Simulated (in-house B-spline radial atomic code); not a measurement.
At²⁺. Computed with a B-spline radial atomic code. Model: non-relativistic spherical atom: semilocal Troullier-Martins pseudo-atom, one channel per l, against all electrons, high spin, G0W0 and RPA with empty states to l = 8, local potential for every l without a channel, a model core (radius 0 = none) keeps its share of the functional.

The core holds an angular momentum without a channel of its own, so the local potential lets valence electrons into it.

Without relativity these are model numbers for so heavy an element.

What the tables leave out is listed at the end.

The pseudopotential gives back the lowest level of each angular momentum of its own functional in the configuration it was made in; a second state of the same l is only approximately right. Exact exchange, RPA and GW see the smooth pseudo-orbitals and miss the exchange with the core, for which the functional's share stands in. The column with an uncorrelated core keeps all orbitals and exact exchange, and so separates missing core correlation from pseudisation. Only the three outermost levels and the lowest empty one were computed. RPA here is direct RPA, with no exchange kernel, and its energies carry an (l + 1/2)⁻⁴ tail. A hybrid on a potential with a model core restores only its own semilocal share of the core's exchange.

Command:
```bash
python run_psgw.py task.json out
```
Settings (lengths in bohr, energies in hartree):
```
Z                      85
electrons              83
configuration          [Xe] 4f14 5d10 6s2 6p3
generated_in           [Xe] 4f14 5d10 6s2 6p5
functional             pbe,pbe
core_shells            13
radius_factor          0.9
core_correction        False
```

Cost of the run: 30 s on 1 thread of Intel(R) Xeon(R) Platinum 8488C (Sapphire Rapids) (shared host).

Given: made with PBE; model core radius 0 bohr; local radius 1.781 bohr; mean-field start Hartree-Fock.

Valence shells of the generating configuration: 6s, 6p.

Channel: s 1.742, p 2.004 (radii in bohr).

Computed: largest level miss in the spin-unpolarised generating configuration 0 eV; valence RPA correlation energy all-electron orbitals -0.12124 hartree; valence RPA correlation energy pseudo -0.23426 hartree; all-electron RPA polarisability, core included 11.881 bohr³.

```json
{"level": "6p up", "occupied": "1", "mean-field all-electron (eV)": "-28.122", "mean-field pseudo minus all (eV)": "0.017", "G0W0 all-electron (eV)": "-28.804", "G0W0 uncorrelated core minus all (eV)": "0.36", "G0W0 pseudo minus all (eV)": "-0.332", "exchange self-energy all-electron (eV)": "-18.546", "exchange self-energy pseudo (eV)": "-15.055"}
{"level": "6s down", "occupied": "1", "mean-field all-electron (eV)": "-32.978", "mean-field pseudo minus all (eV)": "0.133", "G0W0 all-electron (eV)": "-35.203", "G0W0 uncorrelated core minus all (eV)": "0.962", "G0W0 pseudo minus all (eV)": "0.555", "exchange self-energy all-electron (eV)": "-16.694", "exchange self-energy pseudo (eV)": "-11.507"}
```

Question: What is the pseudo-atom RPA polarisability?

Answer: 15.66 bohr³.

Among the listed levels the largest G0W0 shift of the pseudo-atom is +0.56 eV, for 6s down on the Hartree-Fock start, while leaving the core uncorrelated moves that level by +0.96 eV. The rest, -0.41 eV, comes from pseudisation and the lost core exchange. Not in the tables (levels of low weight, unsolved or above zero; the highest and the empty levels are kept at any weight): the PBE start was refused, since an empty level lay at or below an occupied one; the PBE0 start was refused, since an empty level lay at or below an occupied one; on Hartree-Fock the pseudo-atom's empty level 6d up at -25.9 eV, below the lowest empty all-electron level, a spurious state that also inflates its RPA energy and polarisability; on Hartree-Fock the G0W0 levels 6s up (pseudo minus all -1.16 eV, weights 0.69 and 0.86).
